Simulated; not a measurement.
The gradient vanishes at this geometry of SiOCl2 (point group C2v).

```xyz
4

Si    -0.1158     0.0000     0.1751
O     -0.9490     0.0000     1.4352
Cl    -0.8372     0.0000    -1.7107
Cl     1.9019     0.0000     0.1004
```
Charge 0, spin multiplicity 1.

### Question
A frequency calculation with B3LYP (VWN5)/def2-TZVP, restricted follows. What does it show?

### Answer
Minimum. Harmonic wavenumbers (cm⁻¹): 198, 268, 286, 487, 624, 1265.
